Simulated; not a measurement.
A geometry optimisation was started from the structure below. Disiloxane (intended: SMILES [SiH3]O[SiH3]), torsions set: Si1-O2-Si3-H7 = 0 deg, H4-Si1-O2-Si3 = 60 deg.

```xyz
9

Si     1.5683     0.0313     0.3269
O     -0.0073     0.2518     0.0269
Si    -1.5707    -0.0025    -0.3135
H      2.0907    -0.6082    -0.8776
H      2.1646     1.3441     0.5650
H      1.6798    -0.8270     1.5058
H     -1.7626    -1.4410    -0.4825
H     -1.7993     0.7396    -1.5505
H     -2.3634     0.5122     0.7997
```
Charge 0, spin multiplicity 1.

Problem. What does the optimisation end at, by PBE0/def2-TZVP, restricted?

Solution. After 11 energy evaluations the energy has fallen by 11.16 kJ/mol and the intended bonds are there. The end point (C1, close to Cs): first-order saddle, 52i cm⁻¹. The set torsions now read 3, 58°. The lowest imaginary mode moves mainly H8, H9, H7, H4, H6.
Followed downhill from there, the structure relaxes by a further 0.64 kJ/mol and now the bonds are those of the previous point (now against before: another conformation, H–Si–O–Si torsions 36/41/80/85/156/161° against 3/58/62/118/123/178°). The end point (C1): very flat minimum (lowest mode 17 cm⁻¹; its symmetry is not resolved). The set torsions now read -36, 41°.

Final geometry:
```xyz
9

Si     1.5306     0.0418     0.3642
O      0.0022     0.4737    -0.0166
Si    -1.5320     0.0304    -0.3599
H      1.9395    -1.1498    -0.4257
H      2.4297     1.1786     0.0513
H      1.6250    -0.2790     1.8121
H     -1.5388    -1.2340    -1.1425
H     -2.1665     1.1099    -1.1548
H     -2.2951    -0.1740     0.8984
```

Bonds are judged by distance (1.2 times the sum of covalent radii, 1.32 for bridging hydrogen, 1.5 where pieces are held stiffly; atoms across a flat four-ring of two O, N, S or halogen bridges, and doubly bridged s-block atoms, are not joined).
